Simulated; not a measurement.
PBE against PBE0 for Ga(OiPr)3, multiplicity 1. Each level is taken at its own relaxed geometries (where no basis is named, def2-SVP; DFT functionals carry a dispersion term only where D3 is named).

The structure compared is the lowest at PBE0 among those that both levels reach and that pass the checks made (modes over 15 cm⁻¹, clear bonding, no singlet with degenerate open orbitals and, where defined, T1 under 0.022 for singlets or 0.03 for open shells and <S²> within 0.1 of the pure value). Its geometry at PBE0:

```xyz
34

Ga     0.0020    -0.0032    -0.0006
O      0.9487     0.2467     1.4861
C      0.5053    -0.0910     2.7875
C      0.2822    -1.5896     2.9184
C     -0.7282     0.7116     3.1712
H      1.3337     0.1989     3.4604
H     -0.5468    -1.9101     2.2649
H      0.0270    -1.8678     3.9527
H      1.1914    -2.1387     2.6303
H     -0.5333     1.7891     3.0617
H     -1.5778     0.4379     2.5228
H     -1.0219     0.5207     4.2150
O     -1.6211    -0.7290     0.0902
C     -2.4560    -0.9725    -1.0268
C     -1.8203    -1.9755    -1.9769
C     -2.8301     0.3260    -1.7246
H     -3.3760    -1.4220    -0.6088
H     -0.9028    -1.5524    -2.4199
H     -2.5044    -2.2385    -2.7986
H     -1.5591    -2.8997    -1.4395
H     -3.2834     1.0286    -1.0091
H     -1.9326     0.7958    -2.1617
H     -3.5521     0.1508    -2.5372
O      0.6770     0.4731    -1.5774
C      1.9514     1.0619    -1.7607
C      3.0595     0.1176    -1.3214
C      2.0354     2.4124    -1.0666
H      2.0422     1.2234    -2.8510
H      3.0024    -0.0573    -0.2336
H      4.0535     0.5337    -1.5473
H      2.9669    -0.8488    -1.8396
H      1.2186     3.0681    -1.4042
H      1.9577     2.2846     0.0265
H      2.9905     2.9158    -1.2827
```
Charge 0, spin multiplicity 1.

```csv
quantity,PBE,PBE0,PBE − PBE0
"CC(C)[O][Ga]([O]C(C)C)[O]C(C)C (C1) above CC(C)[O][Ga]([O]C(C)C)[O]C(C)C (C3h) [another conformation, C–C–O–Ga torsions 61/62/63/64/174/175° against 63°] (kcal/mol)",1.4,1.2,+0.3
"CC(C)[O][Ga]([O]C(C)C)[O]C(C)C (C1) above CC(C)[O][Ga]([O]C(C)C)[O]C(C)C (C3h) [another conformation, C–C–O–Ga torsions 62/63/173° against 63°] (kcal/mol)",0.7,0.6,+0.1
"CC(C)[O][Ga]([O]C(C)C)[O]C(C)C (C1) above CC(C)[O][Ga]([O]C(C)C)[O]C(C)C (C3h) [another conformation, C–C–O–Ga torsions 59/61/67/170/175/178° against 63°] (kcal/mol)",4.0,3.7,+0.3
mean C–C bond (Å),1.530,1.521,+0.009
mean C–H bond (Å),1.111,1.102,+0.008
mean O–C bond (Å),1.434,1.416,+0.018
mean O–Ga bond (Å),1.807,1.780,+0.026
highest mode (cm⁻¹),3067,3157,-90
harmonic zero-point energy (kcal/mol),179.32,185.51,-6.19
```

Energy differences are electronic, without zero-point terms. The ab initio and DFT runs are restricted. PBE started from a stationary point reached with GFN2-xTB; PBE0 started from a stationary point reached with GFN2-xTB. Only some starts were tried; other isomers or loose complexes may lie lower. Modes are matched by rank, not by symmetry. 

PBE0 is itself an approximate functional, so these are differences between two approximations. Differences are taken before rounding.
Bonds are judged by distance (1.2 times the sum of covalent radii, 1.32 for bridging hydrogen, 1.5 where pieces are held stiffly; atoms across a flat four-ring of two O, N, S or halogen bridges, and doubly bridged s-block atoms, are not joined).
